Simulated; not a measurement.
Energy difference R1 → P1, each structure at its B3LYP-D3(BJ)/def2-TZVP stationary point, reached from a drawn start; harmonic modes at that level show minima.
R1, H8O2SiSn (SMILES O.[SiH3][O][SnH3]) (charge 0, multiplicity 1):
```xyz
12

Si    -1.89279     0.67626     0.07927
O     -0.40218     0.01075    -0.04724
Sn     1.41130     0.58375     0.58820
H     -1.94459     2.01726    -0.55751
H     -2.85997    -0.21840    -0.59847
H     -2.29372     0.83282     1.50122
H      1.99279    -0.69121     1.55198
H      2.32047     0.95174    -0.79786
H      1.06726     1.97892     1.52734
O      1.16644    -1.89008    -1.27403
H      0.31524    -1.47188    -1.06218
H      1.11984    -2.77983    -0.91061
```
P1, H8O2SiSn (SMILES O[SiH3].[OH][SnH3]) (charge 0, multiplicity 1):
```xyz
12

O      0.0910    -1.5535     0.6554
Sn    -1.8631    -1.1385     0.4401
H      0.3045    -2.4914     0.6411
H     -1.9351     0.5056     0.8557
H     -2.6798    -2.1622     1.5417
H     -2.2862    -1.4789    -1.1775
Si     1.5160     1.7568    -0.4812
O      0.9329     0.3425    -1.0766
H      1.5182     2.7250    -1.5994
H      2.8971     1.6206     0.0489
H      0.6650     2.2893     0.6160
H      0.8394    -0.4154    -0.4642
```

P less R. No zero-point or thermal terms; no spin–orbit coupling. One arrangement of each flexible species, with no search for the lowest. No counterpoise correction.

Cores are frozen in the correlated methods. In cc and def2 sets filled d and f shells under p-block atoms count as core.

Codes used: the program with Gaussian orbitals. All values are computed, each at the level named. Elements past Kr take the def2 small-core potentials, without spin–orbit coupling.

**Question.** One of these levels gives 160.9 meV for the reaction energy. Name it.
(A) HF/def2-QZVPPD
(B) SCS-MP2/def2-SVPD
(C) r2SCAN/def2-TZVPPD

**Answer.** A, HF/def2-QZVPPD. The others give 112.5 (r2SCAN/def2-TZVPPD), 187.9 (SCS-MP2/def2-SVPD)
